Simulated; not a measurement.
Reactions of CH₈GeOSi (`C[SiH2][O][GeH3]`).

Gas-phase electronic energies from the program, PBE0-D4/def2-TZVP geometries. CCSD(T)/CBS adds triple-zeta CCSD(T) − MP2 to the extrapolated MP2 energy (def2 sets, frozen cores). This one scheme is used for every species. Functionals use def2-TZVPP. B3LYP here is the variant with VWN-RPA as its local correlation; programs differ in this. For Ge, Se outer-core shells are correlated without core-valence functions, which leaves a few kJ/mol of doubt a bond. Scalar relativity is left out up to krypton. One conformer a species, not always the lowest.

```
                                                       reaction  B3LYP-D4 (kJ/mol)  PBE-D4 (kJ/mol)
          `C[SiH2][O][GeH3]` + NH₃ → `[NH2][GeH3]` + `C[SiH2]O`                 45               38
                      `C[SiH2][O][GeH3]` → `O[SiH2][CH2][GeH3]`                 51               40
     `C[SiH2][O][GeH3]` + `BNC` → `BN(C)[SiH2]C` + `[OH][GeH3]`                 72               64
`C[SiH2][O][GeH3]` + `CC[SeH]` → `CC[Se][SiH2]C` + `[OH][GeH3]`                 48               31
```

Give the CCSD(T)/CBS values in the same order. (Estimate.)

The program gave: 43, 44, 69, 45 kJ/mol.

Largest T1 diagnostic: 0.012, for `BNC`.

Wall-clock times of runs on species here: PBE0-D4/def2-TZVP vibrational analysis (9 runs), 7.5 s to 4.9 min each. They ran on 2 to 4 threads of various AMD EPYC, Arm Neoverse and Intel Xeon processors (where recorded). Some shared hosts; development build.
